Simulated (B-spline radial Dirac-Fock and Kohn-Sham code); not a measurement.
# X-ray scattering factor of Lu⁶⁹⁺

System: lutetium as Lu⁶⁹⁺, 1s2.

Input of the calculation (task.json; shells as n, l, electrons):

```json
{"items": [{
  "Z": 71,
  "q": 69,
  "cfg": [[1, 0, 2]],
  "A": 175,
  "rrms": 5.37,
  "do": ["scatter"],
  "s": [0.0, 0.08, 0.1, 0.12, 0.15, 0.18, 0.23, 0.29, 0.36, 0.44, 0.55, 0.69, 0.86, 1.07, 1.33, 1.66, 2.06, 2.57, 3.2, 3.98, 4.96, 6.17, 7.69],
  "pz": [0, 0.1, 0.2, 0.3, 0.4, 0.5, 0.6, 0.8, 1.0, 1.2, 1.4, 1.6, 1.8, 2.0, 2.5, 3.0, 4.0, 5.0, 7.0, 10.0, 15.0, 20.0, 30.0, 40.0, 60.0, 100.0],
  "hv_scatter": [1000, 2000, 5000, 20000, 50000, 100000, 200000, 1000000]
}]}
```

Run with: `python xray_run.py task.json out`

Method: relativistic Hartree-Fock (Dirac-Fock) wave functions, averaged over the configuration. Computed with an atomic code on a B-spline grid. f₀ is the Fourier transform of the spherical electron density, S the Waller-Hartree incoherent function, and s = sin θ/λ. The electron scattering factor follows from the Mott-Bethe formula f_e = 0.023934 Å⁻¹·(Z − f₀)/s².

| s (Å⁻¹) | f₀ | S | f_e (Å) |
| --- | --- | --- | --- |
| 0 | 2.000 | 0.000 | – |
| 0.08 | 2.000 | 0.000 | 258.039 |
| 0.1 | 2.000 | 0.000 | 165.145 |
| 0.12 | 2.000 | 0.000 | 114.684 |
| 0.15 | 2.000 | 0.000 | 73.398 |
| 0.18 | 2.000 | 0.000 | 50.971 |
| 0.23 | 2.000 | 0.001 | 31.218 |
| 0.29 | 1.999 | 0.001 | 19.637 |
| 0.36 | 1.999 | 0.002 | 12.743 |
| 0.44 | 1.999 | 0.003 | 8.530 |
| 0.55 | 1.998 | 0.005 | 5.460 |
| 0.69 | 1.996 | 0.007 | 3.469 |
| 0.86 | 1.995 | 0.011 | 2.233 |
| 1.07 | 1.991 | 0.017 | 1.443 |
| 1.33 | 1.987 | 0.026 | 0.934 |
| 1.66 | 1.980 | 0.041 | 0.599 |
| 2.06 | 1.969 | 0.062 | 0.389 |
| 2.57 | 1.952 | 0.095 | 0.250 |
| 3.2 | 1.926 | 0.145 | 0.161 |
| 3.98 | 1.887 | 0.219 | 0.104 |
| 4.96 | 1.829 | 0.327 | 0.067 |
| 6.17 | 1.746 | 0.476 | 0.044 |
| 7.69 | 1.626 | 0.677 | 0.028 |

f₀ starts at the number of electrons, 2. The sum of ⟨r²⟩ over the electrons is 0.001011 bohr². For an ion f_e diverges as s goes to zero, because of the net charge.
